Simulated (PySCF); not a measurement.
**Structure from NMR data**

Molecular formula: C$_{3}$H$_{9}$FSi$_{2}$. Simulated spectra:

1H NMR (500 MHz, computed): δ 7.22 (m, 1H), 4.25 (s, 3H), 3.85 (t, 3H), 1.71 (q, 2H).

13C{1H} NMR (computed): δ 164.4, 115.3, 14.7.

[PySCF: GFN2-xTB geometry; GIAO PBE0/pcSseg-1 shieldings; a single conformation; relativity neglected; rapidly exchanging positions averaged; isolated molecule]

Referencing at the same level of theory: 1H (σref 31.72), 13C (σref 186.93) against TMS.

Problem. Choose the structure that fits.
A. C=C(F)[Si@H](C)[SiH3]
B. F/C=C(\[SiH3])C[SiH3]
C. FC/C([SiH3])=C\[SiH3]

Solution. B. 

- The formula gives 1 degree of unsaturation (no ring in the answer).
- 3 carbon signals for 3 carbons: no two carbons are equivalent.
- Carbon types of the structure: 1 × C, 1 × CH, 1 × CH2, leaving 6 H on heteroatoms.
- δC 164.4: alkene CH; an sp2 carbon of a C=C bond.
- δC 115.3: fully substituted alkene carbon; the olefinic region.
- δC 14.7: allylic sp3 CH2 bonded to Si.
- δH 7.22: hydrogen on an alkene CH; attached to an sp2 carbon and in the plane of the double bond.
- δH 1.71: hydrogen on an allylic sp3 CH2 bonded to Si; allylic position.

The others: FC/C([SiH3])=C\[SiH3] has carbons computed at 174.7, 136.8, 89.7; C=C(F)[Si@H](C)[SiH3] would give 5 signals for carbon-bound and other non-exchanging H, not 4.

Splittings by 19F in the carbon and heteronuclear signals aren't shown, as no couplings were computed. Shifts are as computed. Against solution values, carbons near 30 ppm lie about +3 ppm off and those near 130 ppm about +5 ppm. Of 1211 compounds with measured shifts, 218 miss one by over three times the rms of a fit or turn the order of signals round; such compounds aren't used in these exercises. No couplings were computed; multiplicities are counted from neighbouring protons, with m where these are inequivalent, close in shift, in a saturated or five-membered ring or joined by F or P, and br s for small geminal =CH2 splittings.

Run times: 3 timed runs behind this (PBE0/pcSseg-1 NMR shielding; inputs of 15 atoms) took 28 to 54 s of wall time each, on one thread of Arm Neoverse N1 or Arm Neoverse V1 (where recorded). Some hosts were shared with other jobs.
